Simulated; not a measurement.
Task: Species: Lr XXXVI. Configuration: [Xe] 4f14. Method: Dirac Kohn-Sham, LB94 model potential, spin-unpolarised, spherical densities, finite nucleus; Fermi nuclear charge, rms radius 5.95 fm (estimated from 0.836 A^(1/3) + 0.57 fm); computed with a radial shooting solver on a logarithmic mesh with Libxc functionals. Some entries of the table are withheld. Estimate them.

orbital  occ.  eigenvalue (Ry)  <r^2> (bohr^2)  <1/r> (bohr^-1)
1s1/2       2        -11381.58       0.0001866            152.7
2s1/2       2        -2293.271        0.002690            39.79
2p1/2       2              (1)        0.001790            40.00
2p3/2       4              (2)        0.002941            26.06
3s1/2       2        -660.4320         0.01750            14.25
3p1/2       2        -629.6597             (3)            14.22
3p3/2       4        -509.5012             (4)            10.51
3d3/2       4        -460.7375         0.01580            10.42
3d5/2       6        -438.1625         0.01735            9.770
4s1/2       2        -236.6973         0.07871            6.140
4p1/2       2        -222.1194         0.07699            6.058
4p3/2       4        -188.6091          0.1011            4.784
4d3/2       4        -165.4735             (5)            4.630
4d5/2       6        -159.5524             (6)            4.402
4f5/2       6        -129.3001         0.09002            4.197
4f7/2       8        -127.5773         0.09304            4.112
5s1/2       2        -111.6659          0.2839            3.009
5p1/2       2        -105.1702             (7)            2.931
5p3/2       4        -94.24147             (8)            2.468

Result: 
(1) 2p1/2 eigenvalue (Ry): -2228.857
(2) 2p3/2 eigenvalue (Ry): -1723.180
(3) 3p1/2 <r^2> (bohr^2): 0.01546
(4) 3p3/2 <r^2> (bohr^2): 0.02140
(5) 4d3/2 <r^2> (bohr^2): 0.09684
(6) 4d5/2 <r^2> (bohr^2): 0.1038
(7) 5p1/2 <r^2> (bohr^2): 0.2925
(8) 5p3/2 <r^2> (bohr^2): 0.3630

The calculation behind this took 0.18 s of wall time on one thread (processor not recorded).
